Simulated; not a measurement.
Md63+, 38 electrons, occupied as [Kr] 4d2 (the NIST ground configuration). Method: Dirac Kohn-Sham, BLYP, spin-unpolarised, spherical densities, finite nucleus; open shells fill j = l - 1/2 first; Fermi nuclear charge, rms radius 5.89 fm (estimated from 0.836 A^(1/3) + 0.57 fm); computed with a radial shooting solver on a logarithmic mesh with Libxc functionals.

Normalised radial functions P(r) = r R(r) (large component), r in bohr:

```
   r/bohr * 3d3/2, o 4s1/2, + 4d3/2 (the largest magnitude, 2.97, reaches the edge; | marks zero, & curves that meet)
0.0006317                             &  o
0.0007966                             &  o
 0.001013                             &   o
 0.001287                             &    o
 0.001624                             &    o
 0.002064                             &     o
 0.002624                             &     o
 0.003309                             &     o
 0.004207                             &     o
 0.005348                             &     o
 0.006744                             &    o
 0.008573                             +*  o
  0.01081                             |&o
  0.01374                            o|+*
  0.01747                         o   | +*
  0.02204                      o      |  +*
  0.02801                    o        |   +  *
  0.03561                    o        |      +  *
  0.04491                       o     |        +     *
  0.05709                             |o          +       *
  0.07258                             |        o   +          *
  0.09153                             |           +o             *
   0.1164                             |     +    o              *
   0.1479                          +  o                    *
   0.1865               o+            |             *
   0.2371        o+                   |      *
   0.3015          &                  |  *
   0.3802                 +o          |*
   0.4833                        +o   *
   0.6144                            &*
   0.7748                             &
```

3d3/2: eigenvalue -8497.0 eV, 0 radial nodes, <r> = 0.117 bohr, 90 % of the charge inside 0.181 bohr. 4s1/2: eigenvalue -5198.1 eV, 3 radial nodes at r = 0.0129, 0.0551, 0.147 bohr, <r> = 0.253 bohr, 90 % of the charge inside 0.360 bohr. 4d3/2: eigenvalue -4246.6 eV, 1 radial node at r = 0.137 bohr, <r> = 0.262 bohr, 90 % of the charge inside 0.383 bohr.

The calculation behind this took 0.09 s on one thread (processor not recorded).
